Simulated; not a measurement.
At2.25+, configuration [Xe] 4f14 5d10 6p(up 2, down 2) 6s(up 0.75, down 0) (fractional occupations, a model configuration). Method: scalar-relativistic Kohn-Sham, PBE, spin-polarised, spherical densities, finite nucleus; Fermi nuclear charge, rms radius 5.5391 fm; computed with a radial shooting solver on a logarithmic mesh with Libxc functionals.

Radial electron density D(r) = 4 pi r^2 rho(r):

| r (bohr) | D(r) (e/bohr) | spin D(r) |
|---|---|---|
| 0.0009211 | 13.13 | 0.00134 |
| 0.001072 | 16.25 | 0.00165 |
| 0.001248 | 20.03 | 0.00203 |
| 0.001442 | 24.29 | 0.00244 |
| 0.001678 | 29.60 | 0.00295 |
| 0.001954 | 35.84 | 0.00353 |
| 0.002257 | 42.64 | 0.00414 |
| 0.002627 | 50.77 | 0.00484 |
| 0.003058 | 59.82 | 0.00558 |
| 0.00356 | 69.64 | 0.00632 |
| 0.004112 | 79.38 | 0.00697 |
| 0.004787 | 89.73 | 0.00752 |
| 0.005573 | 99.59 | 0.00784 |
| 0.006436 | 107.8 | 0.00785 |
| 0.007492 | 114.6 | 0.00743 |
| 0.008722 | 118.8 | 0.00653 |
| 0.01015 | 120.0 | 0.00514 |
| 0.01173 | 118.3 | 0.00350 |
| 0.01365 | 114.3 | 0.00174 |
| 0.01589 | 109.5 | 0.000425 |
| 0.01835 | 106.4 | 0.000180 |
| 0.02137 | 107.0 | 0.00156 |
| 0.02488 | 113.2 | 0.00492 |
| 0.02896 | 125.3 | 0.00982 |
| 0.03344 | 140.1 | 0.0146 |
| 0.03893 | 154.7 | 0.0176 |
| 0.04533 | 162.6 | 0.0163 |
| 0.05235 | 160.6 | 0.0103 |
| 0.06094 | 149.3 | 0.00158 |
| 0.07094 | 135.3 | -0.00383 |
| 0.08259 | 128.0 | 0.000312 |
| 0.09538 | 132.4 | 0.0137 |
| 0.111 | 145.3 | 0.0293 |
| 0.1293 | 154.0 | 0.0326 |
| 0.1493 | 147.4 | 0.0190 |
| 0.1738 | 124.5 | 0.000970 |
| 0.2023 | 99.44 | 0.00423 |
| 0.2355 | 89.04 | 0.0350 |
| 0.272 | 95.23 | 0.0612 |
| 0.3167 | 105.0 | 0.0491 |
| 0.3687 | 101.8 | 0.00717 |
| 0.4258 | 83.48 | -0.00152 |
| 0.4956 | 58.69 | 0.0607 |
| 0.577 | 40.56 | 0.143 |
| 0.6717 | 32.52 | 0.145 |
| 0.7758 | 29.65 | 0.0529 |
| 0.9031 | 26.01 | -0.0317 |
| 1.051 | 20.15 | 0.0346 |
| 1.214 | 14.12 | 0.246 |
| 1.414 | 9.148 | 0.495 |
| 1.646 | 6.120 | 0.615 |
| 1.916 | 4.397 | 0.553 |
| 2.212 | 3.241 | 0.384 |
| 2.576 | 2.151 | 0.196 |
| 2.998 | 1.211 | 0.0710 |
| 3.463 | 0.5809 | 0.0169 |
| 4.031 | 0.2129 | 0.000212 |
| 4.693 | 0.05926 | -0.00144 |
| 5.464 | 0.01191 | -0.000561 |
| 6.31 | 0.001842 | -0.000124 |
| 7.346 | 0.0001699 | -0.0000149 |

D(r) has 4 maxima, at r = 0.00991, 0.0472, 0.131, 0.332 bohr, and minima at 0.0196, 0.0839, 0.237 bohr, inside which lie 1.87, 10.94, 30.15 electrons.

Cost: the run behind this took 0.38 s (wall time) on one thread (processor not recorded).
